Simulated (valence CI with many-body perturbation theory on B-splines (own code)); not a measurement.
Fl⁷⁵⁺: key properties

Computed by configuration interaction combined with many-body perturbation theory (CI+MBPT): three valence electrons over a frozen Dirac-Fock core [Kr], a basis of 7 s, 7 p, 8 d, 6 f, 4 g, 1 h functions for each j, with the one-electron correlation potential Σ1, the two-electron term Σ2, the three-electron term Σ3, Breit, model QED; selected CI, second order for the rest, scaled by the run's own slope (own B-spline code, finite nucleus).

The last digits are not significant, and no measured levels were compared; by estimate large intervals hold to a few tenths of a per cent, small ones and those within an open d or f shell to about a per cent. The list stops below the first excitations out of the core. Only levels of the ground parity were solved; by the run's estimate the other parity begins above the list, which can be wrong where configurations are misplaced. The start configuration was taken from a lighter ion of the sequence.

Levels are named by their leading jj configuration (3d3/2^4 stands for four electrons in 3d with j = 3/2), which in mixed levels can hold well under half, so a name can repeat and another be missing.

Rates and lifetimes use the calculated energies. Strong lines usually hold to 10 to 20 %, long lifetimes can be off by a factor of two.

(1) What is the ground level?

(2) How well does LS coupling describe the low levels?

(3) What is the ionisation energy?

Answers

(1) (4d3/2^3) J=3/2, composition 44 % 4d3 2D + 37 % 4d3 4F + 13 % 4d3 2P, g = 0.766.

(2) Among the lowest 7 levels the leading LS term, summed over configurations, holds 53 % on average. For single configurations the figures are 53 % in LS and 100 % in jj coupling. Terms mix most in the J = 3/2 level at 172.35 eV, where the leading one holds 38 %.

(3) 5985.3 eV.

Cost: the run behind this needed 24 s of wall time on one thread of Intel Xeon 6975P-C (Granite Rapids). The host was shared with other jobs.
